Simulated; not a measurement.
Frontier orbitals of C6H17Cl2HfNSi (`C[N](C)[Hf]([Cl])([Cl])[CH2][Si](C)(C)C`).

```xyz
28

C    -1.539    2.507    1.089
N    -1.003    1.342    1.757
C    -2.011    0.550    2.420
Hf    0.964    1.027    1.619
Cl    1.596   -0.923    2.787
Cl    2.123    3.018    2.148
C     1.255    0.708   -0.529
Si    0.764   -0.946   -1.266
C     2.108   -2.208   -0.930
C     0.522   -0.779   -3.120
C    -0.852   -1.536   -0.509
H    -2.252    2.225    0.303
H    -0.743    3.094    0.617
H    -2.053    3.172    1.795
H    -2.540    1.139    3.182
H    -1.564   -0.314    2.915
H    -2.758    0.179    1.706
H     2.310    0.902   -0.769
H     0.669    1.489   -1.038
H     2.275   -2.340    0.141
H     3.054   -1.902   -1.384
H     1.838   -3.181   -1.349
H     0.251   -1.738   -3.571
H    -0.273   -0.064   -3.350
H     1.437   -0.427   -3.604
H    -0.743   -1.758    0.557
H    -1.638   -0.784   -0.618
H    -1.196   -2.452   -0.999
```

The species carries charge 0 and has multiplicity 1. Correlated methods include outer-core shells of Hf, which these sets cover unevenly. Hf: def2 effective core potential. The structure was optimised at the PBE0-D4/def2-TZVP level. It is one conformer, not always the lowest. Basis def2-TZVPP, the Gaussian-basis code of the program.

Orbital energies of one run (eV). Highest occupied ones, from the top: -6.60, -7.17, -7.93, -8.00, -8.54, -8.67, -8.82, -9.05, -9.09, -9.52, -9.67, -10.16, -10.24, -10.28. Empty: -1.40, -1.08, -0.72, -0.34, -0.25, -0.07.

(1) Which functional gave them?
A. HSE06 (plane-wave form)
B. LDA (SPW92)
C. LC-ωPBE
D. PBE

Results:

(1) A. HOMO energies: HSE06 -6.60, PBE -5.75, LDA (SPW92) -5.89, LC-ωPBE -9.68 eV.

LC-ωPBE has ω = 0.4 bohr⁻¹.

Wall-clock times of runs on this molecule (28 atoms): PBE0-D4/def2-TZVPP single point, 2.7 s; LC-wPBE/def2-TZVPP single point, 2.9 s; PBE0-D4/def2-TZVP relaxation, 46 s. They ran on one NVIDIA H100 GPU, with 11 threads of AMD EPYC 7R13. The hosts were shared, and the program was a development build.
